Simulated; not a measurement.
Born–Oppenheimer molecular dynamics of CH6AlF3 (11 atoms, charge 0, multiplicity 1). It starts from a rough guess of a transition structure, not a stationary point.

All numbers below come from UKS PBE0-D4/6-31G.

```json
{"ensemble": "NVE (velocity Verlet)", "time step": "0.5 fs", "steps asked": "150", "starting velocities drawn for": "1000 K", "seed": "65036"}
```

First frame:

```xyz
11
Properties=species:S:1:pos:R:3
Al -0.528 0.208 0.176
H 0.333 -1.428 0.945
C -1.137 0.133 -1.692
F -1.216 0.706 1.582
H 1.859 0.506 1.322
F 1.345 1.142 0.445
H 1.091 -1.111 1.482
F 2.006 -0.489 1.971
H -2.148 0.525 -1.828
H -1.134 -0.895 -2.058
H -0.473 0.702 -2.346
```

Task: What does the run give?

Result: The run went to its last step.

```json
{
 "steps done": "150",
 "time covered": "75 fs",
 "mean temperature over the second half": "1207 K",
 "spread of the potential energy over the second half": "17.8 meV per atom",
 "mean potential energy of the second half above the start": "-21.8 meV per atom"
}
```

The conserved energy stayed within 0.77 meV per atom of its start (net change -0.47 meV per atom), so the integration is sound. A run of 0.075 ps of so small a system gives no equilibrium averages. The orbitals were unrestricted but ended closed-shell. Limits of this set-up: no polarisation functions.

Task: What happens to the structure?

Result: The planned step would form Al1–F6, H5–F8, H2–H7 and break Al1–H2, H5–F6, H7–F8. These pairs go: Al1–F6 2.11 → 1.61 Å, H5–F8 1.20 → 0.91 Å, H2–H7 0.98 → 0.70 Å, Al1–H2 2.00 → 4.30 Å, H5–F6 1.20 → 2.15 Å, H7–F8 1.21 → 4.64 Å. In the last frame they stand as after the step (other bonds may differ from the relaxed reactants and products). These pairs come and go: their bonding changes 9 times, last at 60 of 75 fs, so the outcome isn't settled. It ends as CH3AlF2 + FH + H2. Pairs count as bonded within 1.25 times the sum of covalent radii (0.12 Å more for H–H). The details hang on the random start.

Task: How do temperature and energy run in time?

Result: 
| time (fs) | T (K) | potential energy less start (eV) | conserved less start (meV/atom) |
| --- | --- | --- | --- |
| 0 | 1000 | 0.000 | 0.00 |
| 6 | 591 | 0.480 | 0.39 |
| 12 | 1287 | -0.331 | 0.26 |
| 18 | 1115 | -0.128 | 0.51 |
| 24 | 634 | 0.433 | 0.68 |
| 30 | 1006 | -0.002 | 0.43 |
| 36 | 1651 | -0.761 | -0.25 |
| 42 | 1231 | -0.268 | 0.12 |
| 48 | 862 | 0.163 | 0.25 |
| 54 | 1255 | -0.292 | 0.46 |
| 60 | 1120 | -0.134 | 0.47 |
| 66 | 1352 | -0.412 | -0.23 |
| 72 | 1189 | -0.222 | -0.16 |

The run took 11 min on 1 thread of Arm Neoverse V1, with other jobs on the host, peak memory 0.19 GiB.
